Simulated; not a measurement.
Results of a calculation; reference values are marked as such.
Problem. All-electron atom: Og in [Rn] 5f14 6d10 7s2 7p6 (a chosen configuration; the ground configuration is not known). Code: a radial shooting solver on a logarithmic mesh with Libxc functionals. Model: Dirac Kohn-Sham, exchange-only B88, spin-unpolarised, spherical densities, point nucleus.

Spin-orbit splittings of the eigenvalues, e(l+1/2) - e(l-1/2), with zeta = 2 splitting/(2l+1) and mean radii in bohr:

shell  occ.  splitting (eV)  zeta (eV)  <r> j=l-1/2  <r> j=l+1/2
2p        6               ?          ?      0.02722      0.04196
3p        6            3660       2440      0.08837       0.1147
3d       10           569.0      227.6      0.09743       0.1042
4p        6            1062      707.9       0.2019       0.2493
4d       10           157.6      63.04       0.2401       0.2519
4f       14           47.16      13.47       0.2307       0.2362
5p        6           316.3      210.9       0.4102       0.5001
5d       10           42.06      16.82       0.5224       0.5471
5f       14           9.770      2.792       0.6067       0.6208
6p        6           75.57      50.38       0.8432        1.057
6d       10           6.918      2.767        1.265        1.347
7p        6           9.122      6.082        2.092        3.038

Estimate the 2p splitting.

Solution. 14960 eV (zeta = 9976 eV).

Cost: the calculation behind this took 0.22 s of wall time on one thread (processor not recorded).
